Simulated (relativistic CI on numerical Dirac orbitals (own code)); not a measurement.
## Mc¹⁰¹⁺: q coefficients and field-shift factors

Method of calculation: Dirac-Coulomb-Breit CI, orbitals from a KLI potential per configuration, derivatives by finite differences, unscaled Slater integrals, QED left out (own radial code, finite nucleus).

Configuration list (outside the closed core [Ne]): 3s2 3p2, 3s2 3p 3d, 3s 3p3, 3s2 3d2, 3p4, 3s 3p2 3d, 3p2 3d2, 3s 3p 3d2. Levels of other configurations are missing.

With x = (α/α₀)² − 1 an excitation energy changes as ω = ω₀ + qx; K = 2q/ω₀ is the relative enhancement. Terms are leading LS components, so labels can repeat. The field-shift factor is F = δν/δ⟨r²⟩ for the transition from the lowest level.

Lowest level 3s2 3p2 3P_0.

```
          Level  ω₀ (cm⁻¹)   q (cm⁻¹)     K  F (GHz/fm²)
   3s2 3p2 3P_1   28138147  5.269e+07  3.75      -124000
   3s2 3p2 1D_2   28240947  5.262e+07  3.73      -124000
   3s 3p3 3P°_2   30992123  5.209e+07  3.36      -481000
   3s 3p3 1P°_1   31276641  5.235e+07  3.35      -375000
3s2 3p 3d 3F°_2   31287242   5.29e+07  3.38      -137000
3s2 3p 3d 3D°_1   32122515  5.287e+07  3.29      -245000
 3s 3p2 3d 3D_1   34221787   5.24e+07  3.06      -496000
 3s 3p2 3d 3D_2   34340708  5.243e+07  3.05      -496000
3s2 3p 3d 3P°_2   36527804  5.833e+07  3.19      -121000
3s2 3p 3d 3F°_3   36571873  5.834e+07  3.19      -120000
 3s 3p2 3d 3D_3   39393995  5.771e+07  2.93      -494000
 3s 3p2 3d 3D_2   39624385  5.783e+07  2.92      -495000
   3s2 3p2 3P_2   56554621  1.056e+08  3.73      -252000
```

At this charge energies of transitions that change n are usually good to better than 1 %, and those within a shell (Δn = 0) to a few per cent.
